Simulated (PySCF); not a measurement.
## Diatomics of Li with the halogens

r²SCAN with double-zeta basis sets in PySCF, for the lowest determinant that a PBE0 search found; no spin–orbit coupling. De refers to high-spin ground-configuration atoms. A positive dipole means M(−)Li(+).

| M | basis | state (unpaired electrons) | Re (Å) | ωe (cm⁻¹) | De (eV) | μ (D) |
| --- | --- | --- | --- | --- | --- | --- |
| F | cc-pVDZ | singlet (closed shell) | 1.588 | 965 | 5.72 | 6.17 |
| Br | cc-pVDZ/cc-pVDZ-PP | singlet (closed shell) | 2.218 | 544 | 4.30 | 7.18 |
| I | def2-SVP | singlet (closed shell) | 2.400 | 491 | 3.81 | 7.47 |
| At | cc-pVDZ/cc-pVDZ-PP | singlet (closed shell) | 2.513 | 458 | 3.47 | 7.03 |

(1) By what factor does the bond length vary along the series?

The rows differ in basis set, which adds steps of its own.

Relativity is treated differently too: F no relativity; Br scalar-relativistic core potentials; I scalar-relativistic core potentials; At scalar-relativistic core potentials.

Down a group bonds as a rule get longer and wavenumbers fall, partly through the reduced mass; this series shows no clear exception.

These are scalar-relativistic numbers at best; spin–orbit coupling would shift them, the dissociation energy most.

Results:

(1) At r²SCAN it runs from 1.588 Å (LiF) to 2.513 Å (LiAt), a factor of 1.58.
